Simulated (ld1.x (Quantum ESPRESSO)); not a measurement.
Pseudopotential generation for cadmium (Cd): PAW, LDA (PZ), scalar-relativistic.

The input file (ld1.x (Quantum ESPRESSO) 7.5):

```
&input
   title='Cd', zed=48., rel=1, dft='PZ', iswitch=3,
   config='[Kr] 4d10 5s2 5p0',
   nld=3, rlderiv=2.40, eminld=-7.0, emaxld=5.0, deld=0.02
 /
 &inputp
   pseudotype=3, lpaw=.true., tm=.true., lloc=-1, rcloc=0.45,
   nlcc=.true., rcore=0.20,
   which_augfun='BESSEL', rmatch_augfun=0.30,
   file_pseudopw='Cd.UPF', file_wfcaegen='ae.wfc', file_wfcncgen='nc.wfc', file_beta='beta', file_chi='chi', file_wfcusgen='us.wfc'
 /
6
5S  1  0   2.00   0.00  1.90  2.20  0.0
5S  1  0   0.00   1.80  1.90  2.20  0.0
4P  2  1   6.00   0.00  0.30  0.40  0.0
5P  3  1   0.00   0.00  0.30  0.40  0.0
4D  3  2  10.00   0.00  1.25  1.50  0.0
4D  3  2   0.00  -0.30  1.25  1.50  0.0
 &test
   configts(1)='4p6 4d10 5s2 5p0'
 /
```

Command:

```bash
ld1.x < Cd.in > Cd.out
```

The program printed (shortened: banner, matrices, multipoles, cross overlaps and the repeated all-electron block are left out):

```
[... start of the log left out ...]
     s(2P/2P) =  1.000000  <r> =   0.1149  <r2> =    0.0161  r(max) =   0.0888
     s(3S/3S) =  1.000000  <r> =   0.3590  <r2> =    0.1474  r(max) =   0.3259
     s(3P/3P) =  1.000000  <r> =   0.3576  <r2> =    0.1484  r(max) =   0.3178
     s(4S/4S) =  1.000000  <r> =   0.8784  <r2> =    0.8751  r(max) =   0.7916
     s(4P/4P) =  1.000000  <r> =   0.9598  <r2> =    1.0568  r(max) =   0.8427
     s(3D/3D) =  1.000000  <r> =   0.3350  <r2> =    0.1335  r(max) =   0.2668
     s(4D/4D) =  1.000000  <r> =   1.2925  <r2> =    2.0445  r(max) =   0.9790
     s(5S/5S) =  1.000000  <r> =   2.8667  <r2> =    9.5110  r(max) =   2.3194
     s(5P/5P) =  1.000000  <r> =   4.3420  <r2> =   22.6485  r(max) =   3.2505

     ------------------------ End of All-electron run ------------------------

     --------------------- Generating PAW atomic setup --------------------

      Generating local potential from pseudized AE potential:
      Matching radius rcloc =   0.4500

      Local pseudo, rcloc= 0.451 Estimated cut-off energy=   117.63 Ry

      Computing core charge for nlcc:

       r > 0.20 : true rho core
       r < 0.20 : rho core = a sin(br)/r    a= 265.23  b=   9.49

      Integrated core pseudo-charge :  22.78
      Wfc-us  5S rcutus= 2.179  Estimated cut-off energy=     9.15 Ry
      Wfc-us  5S rcutus= 2.179  Estimated cut-off energy=    12.99 Ry
      Wfc-us  4P rcutus= 0.398  Estimated cut-off energy=   652.07 Ry
      l=   1 integral=    0.000037533 r(ikk)     0.480128736

 %%%%%%%%%%%%%%%%%%%%%%%%%%%%%%%%%%%%%%%%%%%%%%%%%%%%%%%%%%%%%%%%%%%%%%%%%%%%%%
     Error in routine compute_chi (1):
     chi too large beyond r_c
 %%%%%%%%%%%%%%%%%%%%%%%%%%%%%%%%%%%%%%%%%%%%%%%%%%%%%%%%%%%%%%%%%%%%%%%%%%%%%%

     stopping ...
```

The run stopped because the function χ = (ε − T − V_loc)φ does not vanish beyond the cutoff radius.

The run took about 0.08 s on one core of a shared server CPU.
